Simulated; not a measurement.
Ideal-gas functions of CHCl₂NSn (`N#[C][SnH]([Cl])[Cl]`) at 800 K and 1 bar, from a frequency run at PBE0-D4/def2-TZVP.

Molar mass 216.64 g/mol, point group Cs (symmetry number 1), electronic degeneracy 1, moments of inertia 293.358, 298.356, 495.59 u Å². Harmonic wavenumbers (cm⁻¹, unscaled): 81, 97, 116, 270, 282, 388, 398, 431, 566, 569, 2019, 2326.

Use S(trans) = R[1.5 ln M + 2.5 ln T − 1.1517]; rotational temperatures θ = 24.2544 K / I; S(rot) = R[ln(√π/σ · √(T³/θAθBθC)) + 1.5]; for each mode x = 1.438777 ν̃/T, S = R[x/(eˣ − 1) − ln(1 − e⁻ˣ)] and H = RT x/(eˣ − 1); 1 cm⁻¹ = 0.0119627 kJ/mol; R = 8.31446 J/(mol·K).

Task: By hand: the entropy, in J/(mol·K).

Result: Translation 196.4. Rotation: θ = 0.0827, 0.0813, 0.0489 K, giving 133.9. Vibration, mode by mode: 24.34, 22.84, 21.36, 14.40, 14.05, 11.47, 11.27, 10.64, 8.52, 8.48, 1.04, 0.67, in all 149.1. Electronic 0.0. Sum 479.4 J/(mol·K).

Task: By hand: H − E and G − E in kJ/mol, counted from the electronic energy.

Result: Zero-point energy ½ × 7543 × 0.0119627 = 45.1; thermal vibration 50.8; translation, rotation and pV give 4 RT = 26.6. H − E = 122.5 kJ/mol, and G − E = 122.5 − 800 × 479.4/1000 = -261.0 kJ/mol.

Vibration gives 31 % of the entropy, 68.5 J/(mol·K) of it from the modes under 150 cm⁻¹: soft modes count most, and the harmonic formula is weakest for them.

Wall-clock times of runs on this molecule (6 atoms): PBE0-D4/def2-TZVP relaxation, 23 s; PBE0-D4/def2-TZVP vibrational analysis, 1.8 min. They ran on 4 threads of Arm Neoverse V1. The hosts were shared with other jobs. The program was a development build.
